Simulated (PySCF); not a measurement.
C₇H₅O₂P.
Numbering: `[CH:1]#[C:2][c:3]1[p:4][c:5]([CH3:6])[o:7][c:8]1[CH:9]=[O:10]`

Definitions: NICS(0) = −σiso at the ring centroid; NICS(1) = −σiso and NICS(1)zz = −σzz at ±1 Å along the ring normal z. Level: GIAO PBE0/pcSseg-1 (PySCF, non-relativistic, gas phase) on the GFN2-xTB geometry, one conformer.

Ring bond lengths (Å), with Mayer bond orders in brackets: C3–P4 1.776 (1.14), P4–C5 1.731 (1.44), C5–O7 1.332 (1.10), O7–C8 1.349 (0.99), C8–C3 1.386 (1.41).

Give the NICS values of each ring in ppm.

| ring | type | NICS(0) | NICS(1), two faces | NICS(1)zz, two faces | rms pucker (Å) | centre to ring atoms, mean (Å) |
| --- | --- | --- | --- | --- | --- | --- |
| C3–P4–C5–O7–C8 | 5-membered ring with O and P; formal bonds all aromatic | -10.2 | -10.2 / -10.2 | -21.6 / -21.4 | 0.00 | 1.28 |

What can be read from them?

- C3–P4–C5–O7–C8: mean NICS(1)zz -21.5 ppm, shielded.

How equal are the bonds by HOMA? Use HOMA with the parameters of Krygowski (1993).

- C3–P4–C5–O7–C8: HOMA 0.47; the largest term is that of O7–C8, α(R − Ropt)² = 1.10.

What field does 14.1 T along the ring normal induce along that normal at the second NICS(1) probe listed for ring C3–P4–C5–O7–C8, 1 Å off the ring?

NICSzz × B0 = -21.4 ppm × 14.1 T = -302 μT, against the applied field.

The run took 41 s on one thread, x86-64 server, no GPU, shared host. This is the whole shielding run at PBE0/pcSseg-1, SCF included.

The values belong to the conformer `[CH:1]#[C:2][c:3]1[p:4][c:5]([CH3:6])[o:7][c:8]1[CH:9]=[O:10]`: O7–C8–C9–O10 180°.
